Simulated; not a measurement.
Input:

Input:
```yaml
crystal:
  periodic: [false, false, false]
  atoms:
    - {symbol: Li, position_ang: [-0.00000000, -0.00000000, -1.25868851]}
    - {symbol: O, position_ang: [0.00000000, 0.00000000, 0.31385345]}
    - {symbol: H, position_ang: [0.00000000, 0.00000000, 1.26523792]}
basis:
  gaussian:
    orbitals: def2-TZVP
hamiltonian:
  xc: {name: SVWN5}
relax: {f_tol: 0.003, max_steps: 100}
```

What final total energy does it print?

-82.73138 Eh (SVWN5/def2-TZVP). The basis has 51 functions.
